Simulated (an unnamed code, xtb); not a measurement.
## Ligand exchange: C3H9B + SiH2(CH3)(NH2) → C3H10BN + SiH3(CH3)

Species: C3H9B `BC(C)C`, singlet; SiH2(CH3)(NH2), singlet; C3H10BN `CC(C)BN`, singlet; SiH3(CH3), singlet. The partners trade H for NH2: B–H and Si–NH2 bonds give way to B–NH2 and Si–H.

Shapes, held fixed at every level: PBE0-D4/def2-TZVP. Flexible molecules stand in one conformer, not always the lowest. Programs: unnamed code, xtb 6.7.1. The zero-point and thermal change to 298 K, harmonic and unscaled (PBE0-D4/def2-TZVP), is +5.7 kJ/mol.

```csv
level,kind,ΔH(298 K) (kJ/mol),less CCSD(T)/CBS estimate,core time (sum over the molecules)
GFN0-xTB,semi-empirical,-193.0,-101.6,–
HF/def2-SVP,Hartree–Fock,-101.0,-9.6,–
SPW92/def2-TZVPP,LDA,-109.1,-17.7,15 s
PBE-D4/def2-TZVPP,GGA,-101.9,-10.5,31 s
r2SCAN-D4/def2-TZVPP,meta-GGA,-96.0,-4.6,51 s
BHLYP-D4/def2-TZVPP,global hybrid,-90.8,+0.6,32 s
B2PLYP/def2-TZVPP,double hybrid,-94.4,-3.0,70 s
CCSD(T)/def2-SVP,coupled cluster or CI,-123.7,-32.3,55 s
CCSD(T)/CBS estimate,coupled cluster or CI,-91.4,0.0,49 min
```

The highest level, CCSD(T)/CBS estimate, gives ΔH(298 K) = -91.4 kJ/mol; the levels span -193.0 to -90.8. GFN0-xTB strays far from the other rows. The column of differences is taken from that level and isn't an error. No measured value is set beside it here. The CBS estimate extrapolates MP2 from def2-TZVPP and def2-QZVPP and adds CCSD(T) − MP2 in the triple-zeta set, cores frozen. Core time is wall time times threads, on shared x86 and Arm servers, and rough.

Timing: runs on various AMD EPYC, Arm Neoverse and Intel Xeon processors (where recorded). For example: PBE0-D4/def2-TZVP vibrational analysis in the unnamed code (4 runs, 8 to 15 atoms), 18 s to 5.3 min each on 2 to 4 threads. Some hosts were shared with other jobs. The unnamed code was a development build.
